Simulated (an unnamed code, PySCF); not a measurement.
Constitutional and geometric isomers with formula C2H4N2. Isolated molecules, 0 K electronic values unless said otherwise. One relaxed conformer stands for each flexible species; it need not be the lowest. Strings in code marks are SMILES.

Quantity: electronic energy of isomers of C2H4N2 relative to `CNC#N`, in eV.

Level 1: B3LYP-D3(BJ)/def2-TZVP (PySCF)
Level 2: LDA/cc-pVTZ // B3LYP-D3(BJ)/def2-TZVP (unnamed code)
Level 3: B3LYP/6-311+G** // B3LYP-D3(BJ)/def2-TZVP (PySCF)
Level 4: B3LYP/6-31G* // B3LYP-D3(BJ)/def2-TZVP (PySCF)

```json
[
 {"species": "`[H]/N=C\\N=C` (C–N–C–N torsion 68°)", "level 2": "0.44", "level 3": "0.52", "level 4": "0.47"},
 {"species": "`N=C=CN`", "level 2": "0.64", "level 3": "0.87", "level 4": "1.08"},
 {"species": "`NC#CN`", "level 2": "0.95", "level 3": "1.26", "level 4": "1.64"},
 {"species": "`[H]/N=C\\C=N/[H]` (N–C–C–N torsion 180°)", "level 2": "0.391", "level 3": "0.419", "level 4": "0.45"},
 {"species": "`CN=C=N`", "level 2": "-0.202", "level 3": "0.017", "level 4": "0.015"}
]
```

Question: What does level 1 give for each, and how far do the other levels lie from it on average?

Answer: 
- `[H]/N=C\N=C` (C–N–C–N torsion 68°): 0.48
- `N=C=CN`: 0.88
- `NC#CN`: 1.33
- `[H]/N=C\C=N/[H]` (N–C–C–N torsion 180°): 0.390
- `CN=C=N`: -0.015
Mean absolute difference from level 1, which has limits of its own, over these rows (drawn at random from the members that have all these levels): level 2 0.169 eV, level 3 0.037 eV, level 4 0.120 eV.
